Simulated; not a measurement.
Correlation energies from several functionals, in hartree. Species: Cm+ [Rn] 5f7 7s2; Tl2+ [Xe] 4f14 5d10 6s1; Mt4+ [Rn] 5f14 6d5; Ra [Rn] 7s2; Rf3+ [Rn] 5f14 7s1. Calculated with a radial shooting solver on a logarithmic mesh with Libxc functionals: non-relativistic Kohn-Sham, PBE, spin-polarised, spherical densities, point nucleus. Every spin shell is full or empty, so the densities are truly spherical. Functionals are evaluated on that one density, not self-consistently.

functional      Cm+     Tl2+     Mt4+       Ra     Rf3+
PW92        -10.091  -8.3462  -11.601  -9.1827  -11.073
VWN5        -10.130  -8.3804  -11.646  -9.2186  -11.116
PZ          -10.095  -8.3526  -11.612  -9.1939  -11.088
Chachiyo    -9.9791  -8.2560  -11.485  -9.0854  -10.965
PBE         -6.0119  -4.9159  -7.0154  -5.4274  -6.6661
PBEsol      -6.7100  -5.4976  -7.7940  -6.0715  -7.4154
LYP         -5.1890  -4.3363  -5.9026  -4.7557  -5.6730
P86         -6.7472  -5.5163  -7.8343  -6.1086  -7.4560
PW91        -6.4404  -5.2737  -7.5027  -5.8198  -7.1318
OP (B88)    -5.0955  -4.2585  -5.8282  -4.6606  -5.5972
TPSS        -6.0098  -4.9123  -7.0079  -5.4257  -6.6610
revTPSS     -6.0572  -4.9513  -7.0517  -5.4736  -6.7051
r2SCAN      -6.0941  -4.9532  -7.0526  -5.4885  -6.7341
B95         -7.5208  -6.1055  -8.8045  -6.7584  -8.3685
Tao-Mo      -5.8963  -4.8075  -6.8931  -5.3085  -6.5494

Time and hardware: 5 timed runs behind this took 0.32 to 0.39 s of wall time each (median 0.36 s), on one thread (processor not recorded).
